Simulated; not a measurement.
Molecular dynamics of F2GeH4

Input file:

```yaml
crystal:
  periodic: [false, false, false]
  atoms:
    - { symbol: Ge, position_ang: [-0.193435, -0.016208, -0.079798] }
    - { symbol: H, position_ang: [-0.061481, 0.853356, 1.504407] }
    - { symbol: H, position_ang: [1.221501, -0.587855, 0.052934] }
    - { symbol: H, position_ang: [-0.535273, 1.277501, -0.825924] }
    - { symbol: F, position_ang: [-0.983096, -1.226022, -1.075443] }
    - { symbol: F, position_ang: [-1.529477, -0.609552, 1.362096] }
    - { symbol: H, position_ang: [-0.866339, 0.202682, 1.751628] }
basis:
  gaussian: { orbitals: def2-SVP }
hamiltonian:
  xc: b3lyp
md:
  timestep: 0.5
  n_steps: 200
  ensemble: nve
  temperature: 300.0
  initial_velocities: maxwell_boltzmann
  seed: 9955
```

Launched with:

```bash
$ dft run input.yaml --threads 1 --pin off --max-ram 2048MiB --backend cpu --events-out ev --progress --plain --runs-dir out
```

It starts at the highest image of a converged band. Of that band: Neighbouring images differ by up to 1.8 eV, so the band resolves the path poorly. A vibrational analysis at the climbing image gives one clearly imaginary mode, 1031i cm⁻¹: a first-order saddle point.

Output, in part (one step line in 7, the closing report, with atoms numbered from 0):

```
md step     0: t =     0.00 fs  T =   300.0 K  F+E_penalty+E_count = -62006.05659507 eV  E_kin = 0.193890 eV  conserved = -62005.86270507 eV  (23 SCF iters)
md step     7: t =     3.50 fs  T =   164.0 K  F+E_penalty+E_count = -62005.96806771 eV  E_kin = 0.105966 eV  conserved = -62005.86210166 eV  (25 SCF iters)
md step    14: t =     7.00 fs  T =   139.8 K  F+E_penalty+E_count = -62005.95273561 eV  E_kin = 0.090346 eV  conserved = -62005.86239002 eV  (26 SCF iters)
md step    21: t =    10.50 fs  T =    96.7 K  F+E_penalty+E_count = -62005.92456523 eV  E_kin = 0.062515 eV  conserved = -62005.86205008 eV  (25 SCF iters)
md step    28: t =    14.00 fs  T =   283.0 K  F+E_penalty+E_count = -62006.04550205 eV  E_kin = 0.182923 eV  conserved = -62005.86257876 eV  (25 SCF iters)
md step    35: t =    17.50 fs  T =   384.7 K  F+E_penalty+E_count = -62006.11097278 eV  E_kin = 0.248630 eV  conserved = -62005.86234306 eV  (25 SCF iters)
md step    42: t =    21.00 fs  T =   450.4 K  F+E_penalty+E_count = -62006.15322977 eV  E_kin = 0.291110 eV  conserved = -62005.86211952 eV  (25 SCF iters)
md step    49: t =    24.50 fs  T =   672.1 K  F+E_penalty+E_count = -62006.29717501 eV  E_kin = 0.434389 eV  conserved = -62005.86278583 eV  (25 SCF iters)
md step    56: t =    28.00 fs  T =   695.6 K  F+E_penalty+E_count = -62006.31181078 eV  E_kin = 0.449578 eV  conserved = -62005.86223325 eV  (25 SCF iters)
md step    63: t =    31.50 fs  T =   845.6 K  F+E_penalty+E_count = -62006.40887634 eV  E_kin = 0.546495 eV  conserved = -62005.86238105 eV  (24 SCF iters)
md step    70: t =    35.00 fs  T =  1006.7 K  F+E_penalty+E_count = -62006.51276241 eV  E_kin = 0.650607 eV  conserved = -62005.86215525 eV  (24 SCF iters)
md step    77: t =    38.50 fs  T =  1279.5 K  F+E_penalty+E_count = -62006.68919345 eV  E_kin = 0.826925 eV  conserved = -62005.86226810 eV  (24 SCF iters)
md step    84: t =    42.00 fs  T =  1548.8 K  F+E_penalty+E_count = -62006.86367202 eV  E_kin = 1.001004 eV  conserved = -62005.86266845 eV  (24 SCF iters)
md step    91: t =    45.50 fs  T =  1698.8 K  F+E_penalty+E_count = -62006.96057483 eV  E_kin = 1.097958 eV  conserved = -62005.86261688 eV  (25 SCF iters)
md step    98: t =    49.00 fs  T =  1830.8 K  F+E_penalty+E_count = -62007.04587297 eV  E_kin = 1.183255 eV  conserved = -62005.86261844 eV  (24 SCF iters)
md step   105: t =    52.50 fs  T =  1878.1 K  F+E_penalty+E_count = -62007.07607865 eV  E_kin = 1.213800 eV  conserved = -62005.86227843 eV  (25 SCF iters)
md step   112: t =    56.00 fs  T =  2028.1 K  F+E_penalty+E_count = -62007.17313711 eV  E_kin = 1.310749 eV  conserved = -62005.86238816 eV  (24 SCF iters)
md step   119: t =    59.50 fs  T =  2101.6 K  F+E_penalty+E_count = -62007.22048555 eV  E_kin = 1.358284 eV  conserved = -62005.86220145 eV  (25 SCF iters)
md step   126: t =    63.00 fs  T =  2133.3 K  F+E_penalty+E_count = -62007.24126107 eV  E_kin = 1.378765 eV  conserved = -62005.86249574 eV  (24 SCF iters)
md step   133: t =    66.50 fs  T =  2064.8 K  F+E_penalty+E_count = -62007.19697095 eV  E_kin = 1.334456 eV  conserved = -62005.86251529 eV  (28 SCF iters)
md step   140: t =    70.00 fs  T =  2041.8 K  F+E_penalty+E_count = -62007.18214329 eV  E_kin = 1.319622 eV  conserved = -62005.86252097 eV  (24 SCF iters)
md step   147: t =    73.50 fs  T =  2051.6 K  F+E_penalty+E_count = -62007.18856779 eV  E_kin = 1.325925 eV  conserved = -62005.86264255 eV  (29 SCF iters)
md step   154: t =    77.00 fs  T =  2051.5 K  F+E_penalty+E_count = -62007.18819119 eV  E_kin = 1.325855 eV  conserved = -62005.86233627 eV  (27 SCF iters)
md step   161: t =    80.50 fs  T =  2128.9 K  F+E_penalty+E_count = -62007.23833479 eV  E_kin = 1.375915 eV  conserved = -62005.86241967 eV  (27 SCF iters)
md step   168: t =    84.00 fs  T =  2033.4 K  F+E_penalty+E_count = -62007.17630221 eV  E_kin = 1.314185 eV  conserved = -62005.86211760 eV  (27 SCF iters)
md step   175: t =    87.50 fs  T =  1995.7 K  F+E_penalty+E_count = -62007.15237695 eV  E_kin = 1.289853 eV  conserved = -62005.86252410 eV  (27 SCF iters)
md step   182: t =    91.00 fs  T =  1910.1 K  F+E_penalty+E_count = -62007.09672135 eV  E_kin = 1.234487 eV  conserved = -62005.86223475 eV  (28 SCF iters)
md step   189: t =    94.50 fs  T =  1982.0 K  F+E_penalty+E_count = -62007.14364595 eV  E_kin = 1.280940 eV  conserved = -62005.86270570 eV  (28 SCF iters)
md step   196: t =    98.00 fs  T =  1994.7 K  F+E_penalty+E_count = -62007.15175762 eV  E_kin = 1.289149 eV  conserved = -62005.86260911 eV  (24 SCF iters)
md step   200: t =   100.00 fs  T =  1984.2 K  F+E_penalty+E_count = -62007.14451589 eV  E_kin = 1.282404 eV  conserved = -62005.86211228 eV  (25 SCF iters)
Total energy: -62007.14477009 eV, -2278.7205403487 hartree
Atom 0 at     0.209068     0.153568    -0.484389 Å, force    -0.861868     0.490875    -1.608089 eV/Å
Atom 1 at     1.235324     0.042067     0.580414 Å, force     0.780727    -0.338110     0.714700 eV/Å
Atom 2 at     0.775638    -0.035954    -1.980844 Å, force    -0.274892     0.222259     1.017812 eV/Å
Atom 3 at    -0.614070     1.449624    -0.251628 Å, force     0.270729    -0.007640    -0.234482 eV/Å
Atom 4 at    -1.025974    -1.065203    -0.326256 Å, force     0.060390    -0.389756     0.109158 eV/Å
Atom 5 at    -2.918257    -1.308545     2.242856 Å, force    -0.820513    -0.527263     0.395551 eV/Å
Atom 6 at    -3.656876    -1.799706     2.566719 Å, force     0.845427     0.549636    -0.394650 eV/Å
Dipole moment:     0.022863     0.065461     0.137192 e Å
```

The run went to its last step. The conserved energy stayed within 0.12 meV per atom of its start (net change 0.085 meV per atom), so the integration is sound. The kinetic energy rose, since the run started high on the potential surface and went downhill. It ends in pieces (FGeH3 + FH), so much of that is their flight and rotation, not heat. A run of 0.1 ps of so small a system gives no equilibrium averages. The orbitals stay closed-shell, which can raise the energy where a bond breaks towards radicals; this wasn't checked here.

Between its relaxed ends the band would form Ge1–F6, H2–H7 and break Ge1–H2, F6–H7. These pairs go: Ge1–F6 2.05 → 4.40 Å, H2–H7 1.06 → 5.59 Å, Ge1–H2 1.81 → 1.48 Å, F6–H7 1.12 → 0.94 Å. In the last frame they stand as before the step (other bonds may differ from the relaxed reactants and products). It ends as FGeH3 + FH. Pairs count as bonded within 1.25 times the sum of covalent radii (0.12 Å more for H–H).

Last frame:

```xyz
7
Properties=species:S:1:pos:R:3
Ge 0.209 0.154 -0.484
H 1.235 0.042 0.580
H 0.776 -0.036 -1.981
H -0.614 1.450 -0.252
F -1.026 -1.065 -0.326
F -2.918 -1.308 2.243
H -3.657 -1.800 2.567
```

Run time: 6.6 min on 1 thread of Arm Neoverse V2, on a shared host, peak memory 0.18 GiB.
